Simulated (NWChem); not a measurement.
```tsv
	SMILES	formula	geometry optimised at
A	[SiH3]/C(C)=C\F	C3H7FSi	PBE0/def2-SVP
B	C([SiH3])=C=CN	C3H7NSi	PBE0/def2-SVP
C	CO[Si]Br	CH3BrOSi, singlet	PBE-D3(BJ)/def2-SVP
D	Cl[SiH2]S[SiH2]Cl	Si2H4SCl2	B3LYP/6-31G* (spherical d)
```

Problem. Rank by dipole moment, lowest first, as NWChem gives it at M06/6-31G*. Flexible species stand in one conformer each, which need not be the lowest.

Solution. D (0.10 D), A (1.66 D), C (1.99 D), B (2.27 D)
